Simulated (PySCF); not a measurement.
These 2 structures share the formula C2H3Cl3InN. Level of theory: PBE0-D3(BJ)/def2-SVP geometry optimisation, gas phase, def2 core potentials past Kr (PySCF 2.14.0). One conformer each; no zero-point energy, no entropy. No frequencies were run at this level. Point groups hold within 0.08 Å.

Task: Order them by energy at this level, lowest first, and give relative energies in kJ/mol.
A. In(NCMe)Cl3 (`CC#[N]->[In]([Cl])([Cl])[Cl]`)
B. In(CNMe)Cl3, `C[N+]#[C-]->[In]([Cl])([Cl])[Cl]`

Result: A (0.0), B (83.6).

| SMILES | E (Eh) | E rel (kJ/mol) | dipole (D) | point group | A, B, C (MHz) |
| --- | --- | --- | --- | --- | --- |
| CC#[N]->[In]([Cl])([Cl])[Cl] | -1702.53084 | 0.0 | 9.31 | near C3v | 894.6, 606.1, 598.1 |
| C[N+]#[C-]->[In]([Cl])([Cl])[Cl] | -1702.49900 | 83.6 | 9.57 | near C3v | 895.2, 591.0, 583.5 |

Task: How do the relative energies change in single points at PBE0/pcSseg-1 (def2-TZVP on In) (no added dispersion term) on the same geometries?

Result: 
```csv
SMILES,PBE0-D3(BJ)/def2-SVP (kJ/mol),PBE0/pcSseg-1 (def2-TZVP on In) (kJ/mol),shift
CC#[N]->[In]([Cl])([Cl])[Cl],0.0,0.0,0.0
C[N+]#[C-]->[In]([Cl])([Cl])[Cl],83.6,84.7,+1.1
```

Each column counts from its own lowest isomer. The order is unchanged; the largest shift is 1.1 kJ/mol.

Wall time of the runs with 10 atoms in the input: PBE0/pcSseg-1 In:def2-TZVP NMR shielding (2 runs), 20 to 36 s each; PBE0-D3(BJ)/def2-SVP geometry optimisation (2 runs), 73 s to 2.3 min each. They ran on one thread of AMD EPYC 9B45 or Arm Neoverse V1. Each time covers all that its run computed. The hosts were shared with other jobs.
